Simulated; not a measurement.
Results of a calculation; reference values are marked as such.
Dispersion coefficients C6 (hartree bohr^6) between ground-configuration atoms and ions, from the Casimir-Polder integral (3/pi) of alpha_A(iw) alpha_B(iw). Code: a radial shooting solver on a logarithmic mesh with Libxc functionals. Model: non-relativistic Kohn-Sham, LDA (Slater exchange, Perdew-Wang correlation), spin-polarised, spherical densities, point nucleus; open shells are filled with parallel spins first. Response by self-consistent Sternheimer equations with the Hartree and adiabatic LDA kernel. For heavy and open-shell atoms this level of theory can miss by tens of per cent.

C6       Ca    Sc+   Ti2+    V3+   Cr4+    Mn5+    Fe6+    Co7+    Ni8+
Ca     1991
Sc+   826.9  353.2
Ti2+  122.2  58.83  15.46
V3+   60.92  30.63  9.305  5.864
Cr4+  38.18  19.59  6.386  4.128  2.953
Mn5+  26.56  13.80  4.685  3.079  2.227   1.694
Fe6+  19.60  10.26  3.583  2.382  1.738   1.330   1.050
Co7+  15.03  7.918  2.820  1.892  1.389   1.069  0.8476  0.6868
Ni8+  11.85  6.271  2.269  1.533  1.132  0.8748  0.6962  0.5659  0.4675

Static polarisabilities (bohr^3): Ca ([Ar] 4s2) 148.6, Sc+ ([Ar] 3d1 4s1) 53.89, Ti2+ ([Ar] 3d2) 5.152, V3+ ([Ar] 3d2) 2.280, Cr4+ ([Ar] 3d2) 1.367, Mn5+ ([Ar] 3d2) 0.9301, Fe6+ ([Ar] 3d2) 0.6767, Co7+ ([Ar] 3d2) 0.5138, Ni8+ ([Ar] 3d2) 0.4019. The combination rule 2 Ca Cb / ((alpha_b/alpha_a) Ca + (alpha_a/alpha_b) Cb) gives 1.488 for V3+-Ni8+, against 1.533 from the integral.

Time and hardware: 9 timed runs behind this took 0.48 to 0.55 s of wall time each (median 0.49 s), on one thread (processor not recorded).
